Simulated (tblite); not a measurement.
C6H6N2O2.
Atom-mapped SMILES: `[O:1]=[CH:2][NH:3]/[CH:4]=[C:5]1[CH:6]=[C:7]/1[NH:8][CH:9]=[O:10]` (hydrogens: H11 on C2; H12 on N3; H13 on C4; H14 on C6; H15 on N8; H16 on C9)

Computed with GFN2-xTB (tblite), gas phase: nudged elastic band of 9 images (0 to 8), spring 0.2 eV/Å², climbing image at the end, force threshold 0.05 eV/Å. The top image wasn't refined or checked by frequencies; at this threshold it can lie a kcal/mol or more above the true saddle point of the method.

The band describes a rotation about C7–N8 (vinylic carbon bearing nitrogen, amide nitrogen), followed by the dihedral C5–C7–N8–C9, from the optimised start (0°) to a second optimised geometry at 180°.

**Question.** Give the energy profile along the converged band.

**Answer.** 
```
image  dihedral (°)  E (eV)  C7–N8 (Å)  C5···C9 (Å)  largest true force (eV/Å)
    0             0   0.000      1.355         3.36                       0.01
    1            23   0.084      1.358         3.38                       0.14
    2            45   0.277      1.366         3.44                       0.15
    3            68   0.459      1.379         3.53                       0.13
    4            89   0.542      1.386         3.63                       0.03
    5           112   0.466      1.377         3.72                       0.09
    6           135   0.333      1.365         3.79                       0.09
    7           159   0.232      1.356         3.84                       0.06
    8           180   0.194      1.354         3.85                       0.01
```

Barriers of this band. The top is image 4 at 89°: 0.542 eV forward and 0.348 eV back; the end lies 0.194 eV above the start. The central bond is 0.031 Å longer at the top than at the start.

**Question.** What rate follows at 298 K for crossing this barrier forward?

**Answer.** Taking the electronic barrier for the free energy of activation (no zero-point or entropy terms, transmission 1), rate = (kT/h)·exp(−ΔE/kT) ≈ 4 × 10^3 s⁻¹, whose inverse is 2 × 10^-4 s. An error of 1 kcal/mol in the barrier changes this by a factor of 5, and the method and the loose band can each miss by that much or more.

**Question.** How would the two end points share their population at 298 K, from these energies alone?

**Answer.** exp(−ΔE/kT) with ΔE = 0.194 eV gives 0.00052 for the higher one (end) against 1 for the lower, without vibrational, rotational or degeneracy terms.

**Question.** How long is the path, and how are the images spaced?

**Answer.** Cartesian distances between aligned neighbours (all atoms, Å): 0.85, 0.91, 0.95, 0.96, 0.96, 0.95, 0.93, 0.92; the sum is 7.44 Å, and the top lies 49 % of the way along.

The cost below is that of the whole band run. Time: 3.9 s wall; peak memory 0.18 GiB. Hardware: Arm Neoverse V1, one thread, shared host with 32 logical CPUs at a one-minute load of 9.9.
